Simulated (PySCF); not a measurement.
Changes within a family of molecules, several properties at once.

PySCF, B3LYP/def2-SVPD, density fitting, gas phase; each molecule at its own PBE0-D3(BJ)/def2-SVP geometry, one conformer. Singlet excitations by full TDDFT with frozen cores and triplets by Tamm–Dancoff TDDFT. 

Reference: `C=C[Si](C=C)(CC)CC`, with HOMO energy -7.11 eV, LUMO energy -0.65 eV, lowest singlet excitation 5.71 eV, lowest triplet excitation 4.19 eV, mean polarisability 124.1 au and dipole moment 0.02 D.

Changes against it:

```tsv
molecule	Δ HOMO energy (eV)	Δ LUMO energy (eV)	Δ lowest singlet excitation (eV)	Δ lowest triplet excitation (eV)	Δ mean polarisability (au)	Δ dipole moment (D)
CC[Si](CC)(OC(C)=O)OC(C)=O	-0.51	+0.38	-0.02	+1.01	+7.3	+1.89
CC[Si](CC)(N(C)C)N(C)C	+1.41	+0.87	-0.57	+0.89	+17.3	+0.04
CC[Si](CC)(OC)OC	-0.27	+0.93	+1.12	+2.54	-18.1	+0.09
```

Rows whose labels were lost:

| row | Δ HOMO energy (eV) | Δ LUMO energy (eV) | Δ lowest singlet excitation (eV) | Δ lowest triplet excitation (eV) | Δ mean polarisability (au) | Δ dipole moment (D) |
| --- | --- | --- | --- | --- | --- | --- |
| P | +1.14 | +0.83 | -0.38 | +1.02 | +39.9 | +0.84 |
| Q | +0.01 | +0.92 | +0.86 | +2.27 | +7.3 | +1.37 |

Question: Which row belongs to which of `CCO[Si](CC)(CC)OCC` and `CC[Si](CC)(NC(C)C)NC(C)C`?

Answer: P = `CC[Si](CC)(NC(C)C)NC(C)C` and Q = `CCO[Si](CC)(CC)OCC`. P and Q are told apart most clearly by the mean polarisability (+39.9 against +7.3 au).

Question: Which row has the smallest HOMO–LUMO gap and which the largest, and does the HOMO or the LUMO shift more there?

Answer: Smallest, counted from the reference: `CC[Si](CC)(N(C)C)N(C)C`, -0.54 eV (HOMO +1.41, LUMO +0.87), the larger shift being that of the HOMO. Largest: `CC[Si](CC)(OC)OC`, +1.20 eV (HOMO -0.27, LUMO +0.93), the larger shift being that of the LUMO.

Run times: 6 timed runs behind this (TDDFT B3LYP/def2-SVPD; inputs of 25 to 39 atoms) took 50 s to 3.3 min of wall time each (median 2.1 min), on 2 threads of various AMD EPYC and Intel Xeon processors. The hosts were shared, so the times are rough.
